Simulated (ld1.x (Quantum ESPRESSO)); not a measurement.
# Np (Z = 93) TM: all-electron and pseudo phase curves

ld1.x (Quantum ESPRESSO) 7.5 input, shortened:

```
&input
   title='Np', zed=93., rel=2, dft='REVPBE', iswitch=3,
   config='[Rn] 5f4 6d1 7s0.5 7p0', rel_dist='average'
 /
 &inputp
   pseudotype=2, tm=.true., lloc=0,
   nlcc=.true., rcore=0.90
 /
4
6P  2  1   6.00   0.00  3.10  3.10  0.0
6D  3  2   1.00   0.00  3.85  3.85  0.0
5F  4  3   4.00   0.00  1.15  1.15  0.0
6S  1  0   2.00   0.00  2.35  2.35  0.0
 &test
   configts(1)='5f4 6s2 6p6 6d1 7s0.5 7p0'
 /
```

Open shells are filled in proportion to 2j + 1 (rel_dist='average').

Occupied shells without a wave of their own: 7s. They enter only through the test configuration that unscreens the potential, and ld1.x also counts them in the model core charge.

The phase is arctan(r·u′/u) with u = r·R(r), unwrapped; energies in Ry, scanned from -6 to 5 Ry. A pole is an energy at which the radial function vanishes at the test radius. The pseudo phase is shifted by a multiple of π to meet the all-electron one at the reference energy, and phase errors are pseudo minus all-electron; the curves can meet again beyond the range given. Levels narrower than the energy grid can be missing from the lists of poles.

Task: For each channel, where are the poles, and over which energies does the pseudopotential scatter like the atom?

Result:

| channel | radius (bohr) | reference energy (Ry) | poles, all-electron | poles, pseudo | unbroken range about the reference energy with phases within 0.05 rad | phase error 1 Ry above the reference energy (rad) |
| --- | --- | --- | --- | --- | --- | --- |
| s | 4.21 | -4.35 | -0.34, 3.19 | -0.77, 1.79 | below -1.5 | -0.000 |
| p1/2 | 4.21 | -3.00 | -2.98, 0.25, 3.95 | -2.98, 0.50 | below -1.0 | +0.001 |
| p3/2 | 4.21 | -2.29 | -2.27, 0.66, 4.60 | -2.27, 0.42, 3.51 | below -0.8 | -0.005 |
| d3/2 | 4.21 | -0.83 | -0.66, 1.96 | -0.66, 1.86 | below 0.4 | -0.013 |
| d5/2 | 4.21 | -0.78 | -0.58, 2.07 | -0.58, 1.93 | below 0.4 | -0.017 |
| f5/2 | 4.21 | -1.04 | -1.03, 1.14, 4.27 | -1.03, 1.05, 4.13 | below 0.0 | -0.041 |
| f7/2 | 4.21 | -0.97 | -0.96, 1.17, 4.32 | -0.96, 1.08, 4.17 | below 0.0 | -0.062 |

An occupied level of the Bessel-basis test differs from the generator's by 1.08 Ry, so cutoffs and ghosts were not judged. The potential misses its own reference levels by up to 2.3 eV, so it is not fit for use. ld1.x takes every shell without a wave as core, so the model core holds the 7s electrons as well and exchange and correlation see them twice. This cancels in the reference configuration, but the file is broken for other ones, and its errors say nothing about a proper core correction.

Phases in the f5/2 channel:

| E (Ry) | all-electron | pseudo |
| --- | --- | --- |
| -6.00 | 1.472 | 1.472 |
| -5.74 | 1.469 | 1.469 |
| -5.48 | 1.467 | 1.467 |
| -5.22 | 1.464 | 1.464 |
| -4.96 | 1.461 | 1.461 |
| -4.70 | 1.458 | 1.458 |
| -4.44 | 1.454 | 1.454 |
| -4.18 | 1.451 | 1.451 |
| -3.92 | 1.446 | 1.446 |
| -3.66 | 1.442 | 1.442 |
| -3.40 | 1.437 | 1.437 |
| -3.14 | 1.431 | 1.431 |
| -2.88 | 1.424 | 1.424 |
| -2.62 | 1.416 | 1.416 |
| -2.36 | 1.407 | 1.406 |
| -2.10 | 1.395 | 1.395 |
| -1.84 | 1.381 | 1.381 |
| -1.58 | 1.362 | 1.362 |
| -1.32 | 1.332 | 1.332 |
| -1.06 | 0.781 | 0.796 |
| -0.80 | -1.842 | -1.843 |
| -0.54 | -1.921 | -1.924 |
| -0.28 | -2.062 | -2.072 |
| -0.02 | -2.457 | -2.505 |
| 0.24 | -3.680 | -3.797 |
| 0.50 | -4.370 | -4.416 |
| 0.76 | -4.578 | -4.606 |
| 1.02 | -4.678 | -4.702 |
| 1.28 | -4.746 | -4.772 |
| 1.54 | -4.807 | -4.842 |
| 1.80 | -4.879 | -4.939 |
| 2.06 | -4.999 | -5.143 |
| 2.32 | -5.318 | -5.972 |
| 2.58 | -6.657 | -7.287 |
| 2.84 | -7.456 | -7.594 |
| 3.10 | -7.648 | -7.704 |
| 3.36 | -7.732 | -7.763 |
| 3.62 | -7.780 | -7.801 |
| 3.88 | -7.815 | -7.830 |
| 4.14 | -7.842 | -7.854 |
| 4.40 | -7.865 | -7.877 |
| 4.66 | -7.888 | -7.899 |
| 4.92 | -7.912 | -7.922 |

The run behind this took 5.3 s of wall time on one thread (processor not recorded).
